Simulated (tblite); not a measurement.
C2H4FSi (doublet state).
Numbering: `[CH2:1]=[C:2][SiH2:3][F:4]` (hydrogens: H5, H6 on C1; H7, H8 on Si3)

Cartesian coordinates in Å at the GFN2-xTB level; atoms count from 1:
```xyz
8
C2H4FSi angstrom
C      1.7186   -0.3090   -0.1005
C      0.5101    0.1323   -0.1955
Si    -1.2824    0.2730    0.1381
F     -2.0190    0.0786   -1.2828
H      2.5427    0.1277   -0.6546
H      2.0145   -1.1487    0.5266
H     -1.8802   -0.7706    0.9689
H     -1.5953    1.6262    0.5752
```

Level: GFN2-xTB in tblite, geometry and Hessian alike; calculated harmonic values, unscaled, isolated species. This tight-binding method is rough: wavenumbers can miss measured ones by several per cent, in bad cases by 10 to 20. Modes of hydrogen on silicon can be 10 to 20 % off. One conformer, not necessarily the lowest. Open shells enter through the occupations alone, without spin polarisation, and single modes of such species can be off by tens of per cent.

Harmonic wavenumbers (cm⁻¹): 83.4, 143.1, 189.2, 311.3, 498.2, 567.9, 677.8, 737.8, 783.5, 817.2, 877.0, 883.7, 1351.0, 1814.2, 2247.8, 2319.2, 2905.9, 2983.3.

A = 17562, B = 3136, C = 2803 MHz; mass 75.007 u (most abundant isotopes); point group C1, symmetry number 1; spin multiplicity 2.

Zero-point energy?

Half the sum of the wavenumbers: 10096 cm⁻¹ = 28.86 kcal/mol.

Entropy at 400 K, 1 bar (ideal gas, RRHO, classical rotation)?

Translation 40.35, rotation 26.02, vibration 17.27, spin (R ln 2) 1.38: S = 85.0 cal/(mol K).

And Cp and H(400 K) − H(0)?

Cp = 25.39 cal/(mol K), of which vibrations give 17.44 (their classical limit is 18 R = 35.8); H(400 K) − H(0) = 6.86 kcal/mol without the zero-point energy, 3.68 from vibrations.

How do the functions run with temperature in this model?

```json
{"T (K)": "50", "S (cal/(mol K))": "52.1", "Cp (cal/(mol K))": "10.0", "H − H(0) (kcal/mol)": "0.43", "G − H(0) (kcal/mol)": "-2.17", "ln q(vib)": "0.12"}
{"T (K)": "100", "S (cal/(mol K))": "60.0", "Cp (cal/(mol K))": "12.8", "H − H(0) (kcal/mol)": "1.01", "G − H(0) (kcal/mol)": "-4.99", "ln q(vib)": "0.58"}
{"T (K)": "298.15", "S (cal/(mol K))": "78.1", "Cp (cal/(mol K))": "21.8", "H − H(0) (kcal/mol)": "4.45", "G − H(0) (kcal/mol)": "-18.83", "ln q(vib)": "2.87"}
{"T (K)": "373.15", "S (cal/(mol K))": "83.3", "Cp (cal/(mol K))": "24.5", "H − H(0) (kcal/mol)": "6.19", "G − H(0) (kcal/mol)": "-24.89", "ln q(vib)": "3.75"}
{"T (K)": "500", "S (cal/(mol K))": "91.0", "Cp (cal/(mol K))": "28.0", "H − H(0) (kcal/mol)": "9.54", "G − H(0) (kcal/mol)": "-35.95", "ln q(vib)": "5.20"}
{"T (K)": "750", "S (cal/(mol K))": "103.3", "Cp (cal/(mol K))": "32.7", "H − H(0) (kcal/mol)": "17.17", "G − H(0) (kcal/mol)": "-60.30", "ln q(vib)": "7.85"}
{"T (K)": "1000", "S (cal/(mol K))": "113.1", "Cp (cal/(mol K))": "35.7", "H − H(0) (kcal/mol)": "25.75", "G − H(0) (kcal/mol)": "-87.40", "ln q(vib)": "10.22"}
```

q(vib) and H(0) count from the zero-point level.

What must be added to the electronic energy to get the Gibbs energy at 400 K and 1 bar?

ZPE + [H(400 K) − H(0)] − T·S = 28.86 + 6.86 − 34.01 = 1.71 kcal/mol.

Blend soft modes into free rotors: weight 1/[1 + (100 cm⁻¹/ν̃)⁴] for the oscillator and the rest for a rotor with moment μB/(μ + B), μ = h/(8π²ν), B = 10⁻⁴⁴ kg m². What vibrational entropy results?

16.44 cal/(mol K) in place of 17.27, which changes −T·S at 400 K by +0.33 kcal/mol.

Hindered rotation and anharmonicity are outside this model. Other conformers, if any are populated, would add a mixing term that is left out. The structure is chiral; the term R ln 2 for an equal mix with its mirror image is left out.

On one thread, Intel Xeon Platinum 8488C (x86_64), shared host with 96 logical CPUs at a one-minute load of 13, this took 0.1 s of wall time. This covers the Hessian and the dipole derivatives.
